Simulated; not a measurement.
The geometry has C3v symmetry (within 0.05 Å) and had no frequency check at the DFT level, so a distortion to lower symmetry isn't ruled out.

Z-matrix (Å, degrees):
```
P
Al 1 2.3521
Al 1 2.3523 2 109.51
Al 1 2.3527 2 109.59 3 -120.36
P 2 2.3634 1 107.79 3 -179.66
H 5 1.4342 2 106.12 1 -177.79
P 4 2.3635 1 107.69 2 -60.00
H 7 1.4341 4 106.27 1 177.90
P 3 2.3636 1 107.78 2 60.04
H 9 1.4342 3 106.18 1 -177.93
P 2 2.3636 1 107.80 3 -59.94
H 11 1.4341 2 106.10 1 177.83
P 3 2.3638 1 107.63 2 179.65
H 13 1.4341 3 106.30 1 177.85
P 4 2.3639 1 107.64 2 -179.61
H 15 1.4341 4 106.27 1 -177.90
Al 7 2.3828 8 105.35 4 122.51
H 17 1.5933 7 117.52 8 55.21
Al 11 2.3830 12 105.46 2 122.48
H 19 1.5932 11 117.52 12 55.50
Al 13 2.3830 14 105.37 3 122.53
H 21 1.5933 13 117.50 14 55.15
P 2 2.4069 1 107.35 3 60.19
H 23 1.4342 2 108.01 1 -179.98
Al 23 2.3975 24 104.86 2 -123.75
H 25 1.5943 23 115.76 24 -57.17
Al 23 2.3980 24 104.95 25 -112.51
H 27 1.5943 23 115.76 24 57.28
P 25 2.3982 26 115.79 23 117.60
H 29 1.4342 25 104.80 26 57.11
Al 29 2.3984 30 104.93 25 112.50
H 31 1.5943 29 115.65 30 -56.93
P 31 2.3976 32 115.84 29 117.59
H 33 1.4342 31 104.75 32 57.05
P 27 2.4071 28 114.48 33 -121.11
H 35 1.4312 27 107.05 28 -52.10
H 35 1.4313 36 98.04 27 -110.66
P 31 2.4077 32 114.40 29 -121.20
H 38 1.4310 31 107.15 32 52.02
H 38 1.4312 39 98.05 31 110.72
P 25 2.4083 26 114.40 23 -121.45
H 41 1.4310 25 107.24 26 51.86
H 41 1.4312 42 98.05 25 110.87
Al 1 2.4393 2 109.25 5 -59.88
P 44 2.3552 1 107.30 2 -59.98
P 44 2.3553 45 111.57 11 146.89
P 44 2.3553 45 111.56 11 -87.52
Al 47 2.3737 44 114.02 45 -179.37
H 48 1.5967 47 116.30 44 -175.51
Al 45 2.3737 44 114.08 46 53.79
H 50 1.5966 45 116.28 44 175.53
Al 46 2.3740 44 114.06 45 179.39
H 52 1.5966 46 116.28 44 175.46
Al 46 2.3741 44 114.03 45 -53.87
H 54 1.5968 46 116.28 44 -175.41
Al 45 2.3741 44 114.08 46 -179.36
H 56 1.5966 45 116.24 44 -175.56
Al 47 2.3741 44 114.10 45 53.78
H 58 1.5965 47 116.24 44 175.55
P 48 2.3748 49 116.53 7 -119.87
H 60 1.4343 48 105.36 49 55.31
P 58 2.3749 59 116.59 5 120.02
H 62 1.4343 58 105.38 59 -55.43
P 50 2.3750 51 116.59 9 119.89
H 64 1.4344 50 105.37 51 -55.38
Al 47 2.4208 44 109.72 45 -62.80
H 66 1.5989 47 110.27 44 179.93
P 66 2.3913 67 113.96 47 116.05
H 68 1.4351 66 103.73 67 64.49
Al 68 2.3913 69 103.83 66 -122.72
H 70 1.5990 68 114.09 69 -64.60
P 70 2.3915 71 114.09 45 116.03
H 72 1.4351 70 103.86 71 64.48
P 66 2.3916 67 114.09 47 -116.10
H 74 1.4352 66 103.79 67 -64.43
Al 74 2.3914 75 103.75 66 122.66
H 76 1.5989 74 114.06 75 64.43
Al 72 2.4299 73 103.91 76 -118.44
H 78 1.6050 72 110.29 73 69.30
H 78 1.6050 79 122.38 64 -124.43
Al 74 2.4304 75 103.99 76 118.65
H 81 1.6050 74 110.35 75 69.17
H 81 1.6050 82 122.43 60 -124.44
Al 68 2.4307 69 104.01 66 118.49
H 84 1.6050 68 110.32 69 68.99
H 84 1.6051 85 122.42 62 -124.67
```
Charge 0, spin multiplicity 1.

Problem. What is the computed vertical ionisation energy (Delta-SCF), vertical electron affinity (Delta-SCF), LUMO, HOMO–LUMO gap, total energy, dipole moment and HOMO (PBE-D3(BJ)/def2-SVP run with an electronic-structure code)?

Solution. 
| Property | Result |
|---|---|
| vertical ionisation energy (Delta-SCF) | 6.98 eV |
| vertical electron affinity (Delta-SCF) | 1.71 eV |
| LUMO | -2.89 eV |
| HOMO–LUMO gap | 2.74 eV |
| total energy | -349933.12 eV |
| dipole moment | 25.03 D |
| HOMO | -5.63 eV |
